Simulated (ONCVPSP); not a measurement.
## Transferability test, ONCV potential for Ac

ONCVPSP 4.0.1 input, shortened (lines: element, Z, core and valence counts, functional; n l f; lmax; l rc ep ncon nbas qcut; lloc lpopt rc5 dvloc0; l nproj debl; icmod fcfact rcfact), PBE, fully relativistic:

```
  Ac 89.00   12    6        4      upf
    1    0    2.00
    2    0    2.00
    2    1    6.00
    3    0    2.00
    3    1    6.00
    3    2   10.00
    4    0    2.00
    4    1    6.00
    4    2   10.00
    4    3   14.00
    5    0    2.00
    5    1    6.00
    5    2   10.00
    6    0    2.00
    6    1    6.00
    6    2    1.00
    7    0    1.50
    7    1    0.50
    3
    0    2.50    0.00    4    8    3.90
    1    3.65    0.00    3    6    4.50
    2    1.65    0.00    4    9    8.20
    3    3.55    0.39    4    9    3.40
    4    5    1.45   -1.00
    0    2    0.80
    1    2    3.10
    2    2    2.80
    3    2    3.50
    1    0.30    0.00
```

Open shells are filled in proportion to 2j + 1.

In the f channel the program set the typed energies aside and used -0.011, 3.489 Ha (j = l + 1/2; the other j can differ).

Energies are relative to the spin-unpolarised reference configuration 5d10 6s2 6p6 6d1 7s1.5 7p0.5; without spin polarisation the order of configurations can differ from experiment.

**Question.** Give the all-electron excitation energy and the error of the potential for: 5d10 6s2 6p6 6d1 7s2 7p0; 5d10 6s2 6p6 6d1 7s1 7p0; 5d10 6s2 6p6 6d1 7s0 7p0; 5d10 6s2 6p6 6d2 7s0 7p0.

**Answer.**

| valence configuration | charge | ΔE all-electron (eV) | error AE − PS (meV) |
| --- | --- | --- | --- |
| 5d10 6s2 6p6 6d1 7s2 7p0 | 0 | -1.375 | -0.1 |
| 5d10 6s2 6p6 6d1 7s1 7p0 | +1 | 4.886 | 0.0 |
| 5d10 6s2 6p6 6d1 7s0 7p0 | +2 | 16.125 | -0.1 |
| 5d10 6s2 6p6 6d2 7s0 7p0 | +1 | 6.199 | -2.1 |

Levels in the configuration 5d10 6s2 6p6 6d1 7s2 7p0:

```tsv
level	all-electron (eV)	pseudo (eV)
5d j=5/2	-77.177	-77.172
5d j=3/2	-83.346	-83.340
6s j=1/2	-40.347	-40.345
6p j=3/2	-18.371	-18.374
6p j=1/2	-25.072	-25.074
6d j=5/2	-2.101	-2.101
6d j=3/2	-2.478	-2.478
7s j=1/2	-3.948	-3.948
```

Note: ghosts flagged at negative energy: s at -76.2 eV, p3/2 at -6.9 eV; GHOST(+) flagged for p1/2 at 23.9 eV. A true bound ghost makes a file unfit for plane-wave use.

Run time: the ONCVPSP run behind this took 11 s on one thread (processor not recorded).
